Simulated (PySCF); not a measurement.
Input for PySCF:
```python
from pyscf import gto, scf, dft

mol = gto.Mole()
mol.atom = '''
    N     0.00000000   -0.00000000    0.00000000
    H     0.01502573    1.02772160   -0.01944823
    H     0.88265094   -0.52673581    0.01709961
    H    -0.89767667   -0.50098579    0.00234863
'''
mol.basis = '3-21g'
mol.charge = 1
mol.spin = 1
mol.verbose = 4
mol.build()

mf = dft.UKS(mol)
mf.xc = 'pbe'
mf.kernel()
```

**Question.** What does this run give for the Mulliken (on the basis functions themselves) charges in atom order, number of basis functions?

**Answer.** 
```
Item                                                                                              Value
------------------------------------------------------------------  -----------------------------------
Mulliken (on the basis functions themselves) charges in atom order  N1 -0.40, H2 0.47, H3 0.47, H4 0.47
number of basis functions                                                                            15
```

These values belong to the state on which the SCF converged, which isn't shown to be the lowest.
